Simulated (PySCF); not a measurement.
All values below come from B3LYP-D3(BJ)/def2-TZVP // PBE-D3(BJ)/def2-SVP (PySCF 2.14.0). All species are isolated molecules in the gas phase. B3LYP has the VWN-RPA correlation part, as in Gaussian. 

Reference species: [Ti(CH3)4] (neutral, multiplicity 1).

```
Quantity                                                       Result
------------------------------------------------------------  -------
charge on the central atom (meta-Löwdin)                       1.30 e
HOMO–LUMO gap                                                 5.63 eV
mean distance from the central atom to its bonded neighbours  2.070 Å
```

After one change: the charge on the central atom (meta-Löwdin) falls by 0.28 e; the HOMO–LUMO gap decreases by 0.24 eV; the mean distance from the central atom to its bonded neighbours decreases by 0.368 Å.

Task: Name the change that produced these shifts. The new species is one of these.
A) [Ti(CH3)3(H)]
B) [Ti(H)4]
C) [Ti(CH3)(H)3]

Result: B, [Ti(H)4]
